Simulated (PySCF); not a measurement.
PySCF was given this input:
```python
from pyscf import gto, scf, dft, solvent

mol = gto.Mole()
mol.atom = '''
    F     2.292995   -0.214549   -0.036347
    B     1.016801   -0.106547    0.071931
    B    -0.537658    0.049920    0.011511
    F    -1.173905    1.228287    0.138201
    F    -1.385281   -0.982278   -0.148211
'''
mol.basis = '6-31g'
mol.charge = 0
mol.spin = 1
mol.verbose = 3
mol.build()

mf = dft.UKS(mol)
mf.xc = 'pbe0'
mf = mf.ddCOSMO()
mf.with_solvent.eps = 35.688
mf.kernel()
mf.analyze()
```

### Question
What HOMO energy does PBE0/6-31G, ddCOSMO(acetonitrile) run with PySCF give?

### Answer
-5.67 eV

### Question
What is the computed nuclear repulsion energy (PBE0/6-31G, ddCOSMO(acetonitrile))?

### Answer
131.2761 Eh

### Question
Give the total energy at the level PBE0/6-31G, ddCOSMO(acetonitrile).

### Answer
-348.8691 Eh

These values belong to the state on which the SCF converged, which isn't shown to be the lowest.
